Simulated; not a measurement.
Reactions of `CCSP`.

Isolated molecules relaxed with PBE0-D4/def2-TZVP; ΔE leaves out vibrations. CCSD(T)/CBS is the MP2 limit (def2-TZVPP, def2-QZVPP) plus CCSD(T) − MP2 in def2-TZVPP, frozen cores. This one scheme is used for every species, atoms too. For atomizations the MP2-based limit and the directly extrapolated one differ by several kJ/mol either way, and by 10 to 25 for some Ge, Se and Sn compounds, so smaller differences from it don't rank the levels. DFT in def2-TZVPP. Open shells (•) are unrestricted, without spin–orbit coupling. Spin–orbit coupling would lower the free atoms: a little for C, S. Bonds to Se are less sure, by a few kJ/mol each and by 10 to 20 or more in all where they break to atoms, as the def2 sets lack core-valence functions. Scalar relativity is left out up to krypton. One conformer a species, not always the lowest.

| reaction | ωB97X-V (kJ/mol) | ωB97M-V (kJ/mol) | HF/CBS(def2) (kJ/mol) | CCSD(T)/CBS(def2) (kJ/mol) |
| --- | --- | --- | --- | --- |
| `CCSP` + `C[Si](C)(N)F` → `C[Si](N)(F)P` + `CCSC` | 38 | 43 | 47 | 41 |
| `CCSP` + `N=CF` → `F/C=N/P` + `CCS` | 34 | 35 | 26 | 39 |
| `CCSP` → 2 C• + 7 H• + P• + S• | 3796 | 3796 | 2743 | 3765 |
| `CCSP` + NH₃ → `NCSP` + CH₄ | 13 | 13 | 17 | 18 |
| `CCSP` + `[SeH][SiH2][SeH]` → `P[Se][SiH2][SeH]` + `CCS` | -8 | -9 | -9 | -10 |
| `CCSP` + H₂O → `OCSP` + CH₄ | 31 | 32 | 33 | 41 |
| `CCSP` + `N=C=O` → `O=C=NP` + `CCS` | 16 | 18 | 0 | 21 |

Largest T1 diagnostic: 0.018, for `N=C=O`.

Wall-clock times of runs on species here (3 to 13 atoms): PBE0-D4/def2-TZVPP single point (16 runs), 0.2 to 19 s each; wB97M-V/def2-TZVPP single point (16 runs), 0.55 to 41 s each; PBE0-D4/def2-TZVP relaxation (16 runs), 0.8 s to 3.4 min each; PBE0-D4/def2-TZVP vibrational analysis (15 runs), 0.8 s to 7.7 min each. They ran on 2 to 4 threads of various AMD EPYC, Arm Neoverse and Intel Xeon processors (where recorded). Some hosts were shared, and the program was a development build.
